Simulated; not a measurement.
# Cm(OH)3 in a box, plane waves

DFT PBE+U, spin-orbit coupling, plane waves, PAW, molecule in a box. The geometry was relaxed with Gaussian bases (PBE0; Cm Stuttgart RSC 1997 with ECP60, O def2-SVP, H def2-SVP) as a octet.

```yaml
crystal:
  lattice:
    - [13.05, 0.0, 0.0]
    - [0.0, 13.68, 0.0]
    - [0.0, 0.0, 10.31]
  atoms:
    - { symbol: Cm, position: [0.44838467, 0.5000519, 0.43646945], spin: 7.0, spin_axis: [0.0, 0.0, 1.0] }
    - { symbol: O, position: [0.59891801, 0.50005263, 0.50436566] }
    - { symbol: H, position: [0.65549655, 0.50005336, 0.56330553] }
    - { symbol: O, position: [0.37311724, 0.62441301, 0.50436566] }
    - { symbol: H, position: [0.34482759, 0.67115424, 0.56330553] }
    - { symbol: O, position: [0.37311877, 0.37568933, 0.50436566] }
    - { symbol: H, position: [0.34483065, 0.32894737, 0.56330553] }
basis:
  ecutwfc: 420
  ecutrho_ratio: 4
kpoints:
  mp_grid: { grid: [1, 1, 1] }
hamiltonian:
  xc: pbe
  hubbard: { sites: [{ species: Cm, l: f, u_eff: 4.0 }] }
scf:
  occupations: { method: gaussian, width: 0.01 }
output:
  forces: true
  eigenvalues: true
  populations: true
  hubbard: { sites: [{ species: Cm, l: f }] }
magnetization:
  noncollinear: true
  spin_orbit: true
```

Command:
```sh
dft run input.yaml --threads 4 --pin off --max-ram 8192MiB --backend cpu --events-out ev --progress --plain --runs-dir out
```
It took 64 s on 4 threads of Arm Neoverse V2, on a shared host, peak memory 3 GiB.

Q: How does the SCF go?

A: 
```
SCF iter   1: F=—  HF=-18065.575919 eV  |F-HF|=—  |Δ(HF+E_count)|=         —  Δρ=4.22e-2
preconditioner: auto → Resta (q_TF=auto, 1.435 Å⁻¹)  ε∞=1.2  [insulator: Δε(μ)=5.167 eV  Ē_g=10.046 eV  σ=0.010 eV  W_gap=1.00  n_
spin=Noncollinear: Resta preconditioning applied to the charge; magnetization (m_x, m_y, m_z) channels mix plain (no charge-respon
SCF iter   2: F=—  HF=-18054.382787 eV  |F-HF|=—  |Δ(HF+E_count)|=    1.12e1  Δρ=1.07e-2
SCF iter   3: F=—  HF=-18056.134147 eV  |F-HF|=—  |Δ(HF+E_count)|=    1.75e0  Δρ=7.89e-3
...
SCF iter  12: F=—  HF=-18058.239808 eV  |F-HF|=—  |Δ(HF+E_count)|=   2.13e-5  Δρ=1.69e-5
SCF iter  13: F=—  HF=-18058.239814 eV  |F-HF|=—  |Δ(HF+E_count)|=   5.95e-6  Δρ=2.68e-5
SCF iter  14: F=—  HF=-18058.239812 eV  |F-HF|=—  |Δ(HF+E_count)|=   1.98e-6  Δρ=7.14e-6
SCF iter  15: F=—  HF=-18058.239812 eV  |F-HF|=—  |Δ(HF+E_count)|=   2.14e-8  Δρ=2.80e-6
SCF iter  16: F=-18058.239812 eV  HF=-18058.239812 eV  |F-HF|=3.19e-8  |Δ(HF+E_count)|=   1.01e-9  Δρ=1.67e-6
```

Q: Which levels lie next to the highest filled one (eV, counted from it)?

A: Filled: -1.23, -1.22, -1.06, -0.96, -0.94, -0.80, -0.79, -0.64, -0.59, 0.00. Empty: 3.16, 3.54, 4.99, 5.01, 5.03, 5.05, 5.08, 5.24.

Q: How is the f shell of Cm1 filled?

A: Natural occupations, full = 1; spinor: 0.01, 0.01, 0.01, 0.02, 0.03, 0.03, 0.04, 0.98, 0.99, 0.99, 1.00, 1.00, 1.00, 1.00; in all 7.10 e. Spin moment (0.00, 0.00, 6.52) μB, orbital moment (0.00, 0.00, 0.15) μB.

Q: What forces are left at this geometry, relaxed with Gaussian bases (eV/Å)?

A: 
```
Cm   0.00  0.00 -0.33
O    0.05  0.00 -0.13
H    0.25  0.00  0.24
O   -0.03  0.04 -0.13
H   -0.12  0.21  0.24
O   -0.03 -0.04 -0.13
H   -0.12 -0.21  0.24
```

The open shells may stand above their lowest state.

The highest of the empty levels listed lie near the vacuum level and may be states of the box.

The forces come from the other functional as well as from the basis.

No other spin state of this charge was computed.
